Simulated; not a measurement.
The uranium ion U2+, configuration [Rn] 5f4. Method: non-relativistic Kohn-Sham, PBE, spin-polarised, spherical densities, point nucleus; open shells are filled with parallel spins first (spin-orbit coupling, left out, can overturn this in heavy ions); relativity is left out, which matters for an element this heavy; computed with a radial shooting solver on a logarithmic mesh with Libxc functionals.

Radial electron density D(r) = 4 pi r^2 rho(r):

```
   r/bohr * D(r) (the largest magnitude, 170, reaches the edge; | marks zero)
 0.002396 |       *
 0.002789 |          *
 0.003221 |            *
  0.00375 |               *
  0.00433 |                  *
 0.005041 |                      *
 0.005822 |                          *
 0.006778 |                             *
 0.007828 |                                 *
 0.009113 |                                   *
  0.01052 |                                     *
  0.01225 |                                      *
  0.01426 |                                     *
  0.01647 |                                    *
  0.01918 |                                   *
  0.02215 |                                   *
  0.02578 |                                    *
  0.02978 |                                        *
  0.03466 |                                             *
  0.04003 |                                                  *
   0.0466 |                                                      *
  0.05382 |                                                      *
  0.06266 |                                                   *
  0.07236 |                                                *
  0.08424 |                                              *
  0.09729 |                                                *
   0.1133 |                                                   *
   0.1308 |                                                     *
   0.1523 |                                                *
   0.1759 |                                         *
   0.2047 |                                   *
   0.2364 |                                  *
   0.2752 |                                      *
   0.3204 |                                      *
   0.3701 |                                 *
   0.4308 |                       *
   0.4975 |               *
   0.5792 |            *
   0.6689 |           *
   0.7787 |           *
   0.8994 |        *
    1.047 |      *
    1.209 |    *
    1.408 |   *
    1.626 |  *
    1.893 | *
    2.186 | *
    2.544 |*
    2.939 *
    3.421 *
    3.951 *
    4.599 *
    5.312 *
    6.184 *
```

D(r) has 5 maxima, at r = 0.0124, 0.0505, 0.127, 0.303, 0.664 bohr, and minima at 0.0209, 0.0842, 0.222, 0.638 bohr, inside which lie 1.91, 11.47, 30.87, 63.22 electrons.

Timing: the run behind this took 0.28 s (wall time) on one thread (processor not recorded).
